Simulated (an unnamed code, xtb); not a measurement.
Isomers of C2H5F3Ge in order of energy

4 gas-phase structures of C2H5F3Ge, from a drawn sample of its isomers (lower ones may exist). Each was relaxed with GFN2-xTB; where two conformers were screened, the lower at r2SCAN-D4/def2-SVP is listed:

A. `[CH3][Ge]([F])([F])[CH2]F`, a singlet
B. `C[CH2][Ge]([F])([F])[F]`, a singlet
C. `C[C@H](F)[GeH]([F])[F]`, a singlet
D. `FC[CH2][GeH]([F])[F]`, a singlet

Task: Estimate their order in r2SCAN-D4/def2-SVP energy at these geometries, lowest first.

Result: Calculated order at r2SCAN-D4/def2-SVP: B (0.000), A (1.437), D (1.472), C (1.645) eV. Less than 1 kcal/mol parts A and D, so the order within that pair means little.

Energies above the lowest of each column, in eV; the last columns are at PBE0-D3(BJ)/def2-SVP geometries and were run for some of them only (a dash: not run or not comparable):

| structure | GFN2-xTB | HF/STO-3G | r2SCAN-D4/def2-SVP | PBE0-D3(BJ)/def2-SVP | CCSD(T)/def2-SVP + ΔMP2/def2-TZVPP |
| --- | --- | --- | --- | --- | --- |
| B | 0.000 | 0.000 | 0.000 | 0.000 | 0.000 |
| A | 1.279 | 0.622 | 1.437 | 1.349 | 1.484 |
| D | 1.055 | 0.762 | 1.472 | 1.405 | 1.599 |
| C | 1.168 | 0.969 | 1.645 | – | – |

Every level run on B puts it lowest or level with the lowest. Flexible structures stand in one conformer each, not always the lowest. Frequencies (GFN2-xTB) were run for A, B, D alone. The ΔMP2 step shifts differences by up to 0.138 eV, which makes them less sure. ΔMP2 is the change of the MP2 energy from the smaller to the larger basis.

Over these structures GFN2-xTB departs from r2SCAN-D4/def2-SVP by 0.184 eV on average once a common shift is removed. The r2SCAN-D4/def2-SVP energy: about 7.7 s on a shared host (unnamed code).

Hardware used for the timed runs behind this: 2 threads of AMD EPYC (Zen 3). The machines were shared with other jobs. The unnamed code was a development build.
